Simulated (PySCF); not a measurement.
The aim was a calculation of ClLi, charge +1, doublet, geometry from GFN2-xTB (such geometries of metal compounds can be far from the true shape) (a state made from the parent by changing its charge; the spin is typed, not shown lowest) with PySCF with PBE0/aug-cc-pVDZ, TDA.

The PySCF input:
```python
from pyscf import gto, scf, dft, tdscf

mol = gto.Mole()
mol.atom = '''
    Li   -0.000000   -0.000000   -1.950784
    Cl    0.000000    0.000000    0.344256
'''
mol.basis = 'aug-cc-pvdz'
mol.charge = 1
mol.spin = 1
mol.verbose = 4
mol.build()

mf = dft.UKS(mol)
mf.xc = 'pbe0'
mf.max_cycle = 2
mf.kernel()
td = mf.TDA()
td.nstates = 5
td.kernel()
td.analyze()
```

What the program printed (banner, timings and long lists left out):

```

** Excitation energies and oscillator strengths **
Excited State   1:      0.63563 eV   1950.56 nm  f=0.0000
       8b ->   10b     -0.99836
Excited State   2:      8.76582 eV    141.44 nm  f=0.0136
      10a ->   11a     -0.17669
       9b ->   11b      0.96900
       9b ->   14b      0.12957
Excited State   3:      9.19947 eV    134.77 nm  f=0.0291
      10a ->   11a      0.97028
      10a ->   14a      0.11981
       9b ->   11b      0.19047
Excited State   4:      9.35054 eV    132.60 nm  f=0.0119
       9a ->   11a     -0.35931
      10a ->   13a      0.10379
       8b ->   11b      0.90087
       8b ->   14b      0.12708
Excited State   5:      9.86523 eV    125.68 nm  f=0.0321
       9a ->   11a      0.77663
       8b ->   11b      0.38203
       9b ->   12b      0.47747

** Transition electric dipole moments (AU) **
state          X           Y           Z        Dip. S.      Osc.
  1         0.0002     -0.0000     -0.0000      0.0000      0.0000
  2         0.0343      0.2490     -0.0000      0.0632      0.0136
  3         0.0490      0.3557      0.0000      0.1290      0.0291
  4        -0.0000     -0.0000      0.2279      0.0519      0.0119
  5         0.0000     -0.0000      0.3642      0.1327      0.0321

** Transition velocity dipole moments (imaginary part, AU) **
state          X           Y           Z        Dip. S.      Osc.
  1         0.0095     -0.0013     -0.0000      0.0001      0.0026
  2         0.0108      0.0787     -0.0000      0.0063      0.0131
  3         0.0159      0.1158      0.0000      0.0137      0.0269
  4        -0.0000     -0.0000      0.0713      0.0051      0.0099
  5         0.0000     -0.0000      0.1242      0.0154      0.0284

** Transition magnetic dipole moments (imaginary part, AU) **
state          X           Y           Z
  1         0.1344      0.9773     -0.0000
  2         0.0339     -0.0047      0.0000
  3         0.0470     -0.0065      0.0000
  4        -0.0000      0.0000      0.0000
  5        -0.0000     -0.0000     -0.0000
```

Task: Diagnose this run.

Result: The response ran on an unconverged SCF. The run doesn't converge: `WARN: Ground state SCF is not converged`. Mend: converge the SCF first.
```diff
 mf.xc = 'pbe0'
-mf.max_cycle = 2
 mf.kernel()
```
The mended run converges to -467.27210 Eh.
